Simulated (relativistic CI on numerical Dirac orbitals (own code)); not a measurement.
## Sensitivity of the levels of Lr LIV to α and to the nuclear radius

Method of calculation: Dirac-Coulomb-Breit CI, orbitals from a KLI potential per configuration, derivatives by finite differences, unscaled Slater integrals, QED left out (own radial code, finite nucleus).

Configurations in the expansion (outside the closed core [Ar] 3d10 4p6 4d10): 4s²4f⁴, 4s²4f³5s, 4s²4f³5p, 4s²4f²5s², 4s4f⁵, 4f⁴5s². Levels of other configurations are missing.

With x = (α/α₀)² − 1 an excitation energy changes as ω = ω₀ + qx; K = 2q/ω₀ is the relative enhancement. Terms are leading LS components, so labels can repeat. The field-shift factor is F = δν/δ⟨r²⟩ for the transition from the lowest level.

Lowest level 4s²4f⁴ ³H4.

| Level | ω₀ (cm⁻¹) | q (cm⁻¹) | F (GHz/fm²) |
| --- | --- | --- | --- |
| 4s²4f⁴ ³F2 | 57413 | -4723 | 1.39 |
| 4s²4f⁴ ³P0 | 178688 | 4377 | 7.87 |
| 4s²4f⁴ ⁵I5 | 183419 | 204300 | 40.5 |
| 4s²4f⁴ ⁵I4 | 216572 | 195600 | 40.4 |
| 4s²4f⁴ ⁵F1 | 230207 | 202000 | 41.8 |
| 4s²4f⁴ ³K6 | 232207 | 207800 | 43.3 |
| 4s²4f⁴ ³L7 | 240535 | 198000 | 42.2 |
| 4s²4f⁴ ³G3 | 245311 | 199500 | 42.2 |
| 4s²4f⁴ ³M8 | 245473 | 191700 | 41.6 |
| 4s²4f⁴ ⁵G2 | 250117 | 200000 | 42.4 |
| 4s²4f⁴ ⁵G3 | 257800 | 201900 | 43 |
| 4s²4f⁴ ³P2 | 270669 | 206700 | 44.4 |
| 4s²4f⁴ ³I5 | 291051 | 203500 | 44.9 |
| 4s²4f⁴ ³F4 | 324984 | 204400 | 46.2 |
| 4s²4f⁴ ⁵D1 | 352098 | 208900 | 47.9 |
| 4s²4f⁴ ⁵G4 | 373363 | 231100 | 52.6 |
| 4s²4f⁴ ³H6 | 377367 | 214100 | 50.3 |
| 4s²4f⁴ ⁵I6 | 398714 | 392800 | 79.8 |
| 4s²4f⁴ ³G5 | 402878 | 242600 | 55.8 |
| 4s²4f⁴ ³F3 | 406853 | 232000 | 54 |
| 4s²4f⁴ ⁵D2 | 407243 | 238800 | 55.1 |
| 4s²4f⁴ ⁵I7 | 424608 | 406000 | 83.3 |
| 4s²4f⁴ ³M8 | 436732 | 401400 | 83.2 |

At this charge energies of transitions that change n are usually good to better than 1 %, and those within a shell (Δn = 0) to a few per cent.

Problem. Which transition from the lowest level has the largest |K|?

Solution. 4s²4f⁴ ⁵I5 at 183419 cm⁻¹, K = 2.23.
